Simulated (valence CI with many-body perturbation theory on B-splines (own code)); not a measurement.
## Forbidden lines of Fr XXII

Computed by valence CI with perturbative core correlation (CI+MBPT): six valence electrons over a frozen Dirac-Fock core [Kr] 4d10 4f14, radial functions for each j: 9 s, 9 p, 8 d, 6 f, 3 g, 1 h, with the one-electron correlation potential Σ1, the two-electron term Σ2, the three-electron term Σ3, Breit, model QED; selected CI, second order for the rest, scaled by the run's own slope (own B-spline code, finite nucleus).

No measured spectrum was set against this ion. As an estimate, levels hold to about 250 cm⁻¹ or 0.2 % of their energy and the worst to 1 %, as in measured heavy ions of charge 2 to 7; those with d or f electrons hold less well. The list stops below the first excitations out of the core.

Lines 1 to 11 of 11 in falling wavelength, among levels below 769750 cm⁻¹, chosen from the decays that carry over 1 % of a level's rate. Wavelengths and rates use the calculated energies, so an error of 2000 cm⁻¹ moves a line at 2620 Å by 5.2 % and its rate by three times that or more. Electric multipoles are in the length gauge, E1 and E2 with the static RPA response of the core. Weak lines are less certain than strong ones. Lines between different terms over intervals too small for the method are left out, as are lines whose strength nearly cancels. The highest levels of a list are the least certain.

Levels are named by their leading jj configuration (3d3/2^4 stands for four electrons in 3d with j = 3/2), which in mixed levels can hold well under half, so a name can repeat and another be missing.

```
λ vac (Å)                           Upper                           Lower  Type   A (s⁻¹)  Branch %
     2620      (5s^2 5p1/2^2 5p3/2^2) J=0      (5s^2 5p1/2^2 5p3/2^2) J=2    E2  2.93e+00     100.0
     1837  (5s^2 5p1/2^2 5p3/2 5d5/2) J=4  (5s^2 5p1/2^2 5p3/2 5d3/2) J=3    M1  2.01e+03      61.3
    320.6        (5s^2 5p1/2 5p3/2^3) J=1      (5s^2 5p1/2^2 5p3/2^2) J=0    M1  2.00e+05      22.4
    301.8        (5s^2 5p1/2 5p3/2^3) J=2      (5s^2 5p1/2^2 5p3/2^2) J=0    E2  1.24e+04       2.5
    285.7        (5s^2 5p1/2 5p3/2^3) J=1      (5s^2 5p1/2^2 5p3/2^2) J=2    M1  6.52e+05      72.9
    285.7        (5s^2 5p1/2 5p3/2^3) J=1      (5s^2 5p1/2^2 5p3/2^2) J=2    E2  4.27e+04       4.8
    273.1              (5s^2 5p3/2^4) J=0        (5s^2 5p1/2 5p3/2^3) J=2    E2  2.19e+05      10.6
    270.6        (5s^2 5p1/2 5p3/2^3) J=2      (5s^2 5p1/2^2 5p3/2^2) J=2    M1  4.12e+05      83.3
    270.6        (5s^2 5p1/2 5p3/2^3) J=2      (5s^2 5p1/2^2 5p3/2^2) J=2    E2  7.03e+04      14.2
    259.3              (5s^2 5p3/2^4) J=0        (5s^2 5p1/2 5p3/2^3) J=1    M1  1.84e+06      88.9
    131.2  (5s^2 5p1/2^2 5p3/2 5d5/2) J=4      (5s^2 5p1/2^2 5p3/2^2) J=2    M2  1.24e+03      37.9
```

The run behind this took 7.4 min on one thread of Intel Xeon at 2.3 GHz. The host was shared with other jobs, which can slow a run.
